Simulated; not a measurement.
Reaction: SiHCl2F (SMILES F[SiH](Cl)Cl) → SiHClF (SMILES Cl[SiH]F, doublet) + Cl (doublet) (the Cl-Si bond breaks)
Each species at its own B3LYP-D3(BJ)/def2-TZVP minimum.

Wanted: bond dissociation energy (enthalpy at 298 K, B3LYP-D3(BJ) rigid-rotor harmonic-oscillator terms), in kJ/mol. Radicals and triplets start from unrestricted determinants; spin-orbit coupling is neglected. CBS(X,Y): correlation extrapolated as X^-3, Hartree-Fock from the larger set. A bracket is a step between two methods taken in the basis named. Functionals run without relativity, which enters their misses. Double hybrids freeze cores in their MP2 part. '+ core + X2C': CCSD(T) terms for core correlation (cc-pwCVTZ, 1s frozen past Ne) and scalar relativity (cc-pVTZ-DK).

CCSD(T)/CBS(cc-pV(T+d)Z,cc-pV(Q+d)Z) + [CCSDT(Q) - CCSD(T)]/cc-pV(D+d)Z + core + X2C gives 486.9 kJ/mol.

Q: How far off this value is PBE/def2-TZVPD, in which direction, and which of these levels come nearer: r2SCAN/def2-TZVPD, B3LYP/def2-TZVPD, PBE0/def2-TZVPD, wB97M-V/def2-TZVPD, B2PLYP/def2-TZVPD, CCSD(T)/CBS(cc-pV(T+d)Z,cc-pV(Q+d)Z) + core + X2C?

A: PBE gives 460.9 kJ/mol, 26.0 kJ/mol below it. Differences of the others: r2SCAN/def2-TZVPD -19.8; B3LYP/def2-TZVPD -41.0; PBE0/def2-TZVPD -23.6; wB97M-V/def2-TZVPD -1.7; B2PLYP/def2-TZVPD -26.1; CCSD(T)/CBS(cc-pV(T+d)Z,cc-pV(Q+d)Z) + core + X2C 0.1 kJ/mol. Nearer than PBE: r2SCAN/def2-TZVPD, PBE0/def2-TZVPD, wB97M-V/def2-TZVPD, CCSD(T)/CBS(cc-pV(T+d)Z,cc-pV(Q+d)Z) + core + X2C.
